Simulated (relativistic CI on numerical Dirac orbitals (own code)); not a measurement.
**Slater and spin-orbit integrals, Bh⁸⁰⁺**

Method of calculation: Dirac-Coulomb-Breit CI, KLI orbitals optimised for each configuration, model QED (radiative potential, 1s self-energy scaled to tabulated hydrogen-like ionisation energies), unscaled Slater integrals (own radial code, finite nucleus).

Slater integrals F^k, G^k are unscaled and averaged over j, outside the closed core [Ne]; ζ comes from projecting the Hamiltonian with its Breit term on Σ l·s of the shell.

- 3s2.3p6.3d9: ζ(3d) = 1.2406e+06 cm⁻¹; <r>(3d) = 0.11, <r^2>(3d) = 0.01404 (bohr units).
- 3s2.3p5.3d10: ζ(3p) = 1.1349e+07 cm⁻¹; <r>(3p) = 0.1184, <r^2>(3p) = 0.01648 (bohr units).
- 3s2.3p6.3d8.4s: F^2(3d,3d) = 928430, F^4(3d,3d) = 599000, ζ(3d) = 1.2518e+06, G^2(3d,4s) = 113540 cm⁻¹; <r>(3d) = 0.1096, <r^2>(3d) = 0.01394, <r>(4s) = 0.222, <r^2>(4s) = 0.05582 (bohr units).

(1) Give the Racah parameters of the d shell in 3s2.3p6.3d8.4s.

Averages of the first 10 configurations, taken without configuration mixing, which lowers the lowest level and can move excited configurations by several eV; other configurations of the list can lie among them:

```csv
Configuration,Parity,States,Average energy above the lowest level (eV)
3s2.3p6.3d9,even,10,154.9
3s2.3p5.3d10,odd,6,1726.6
3s.3p6.3d10,even,2,3577.9
3s2.3p6.3d8.4s,even,90,4045.7
3s2.3p6.3d8.4p,odd,270,4748.2
3s2.3p6.3d8.4d,even,450,5347.4
3s2.3p4.3d10.4s,even,30,7176.3
3s2.3p5.3d9.4s,odd,120,5604.4
3s2.3p6.3d8.4f,odd,630,5685.8
3s2.3p4.3d10.4p,odd,90,7879.9
```

Results:

(1) B = F²/49 − 5F⁴/441 = 12156 cm⁻¹ and C = 35F⁴/441 = 47540 cm⁻¹.

The run behind this took 0.84 s of wall time on one thread (processor not recorded).
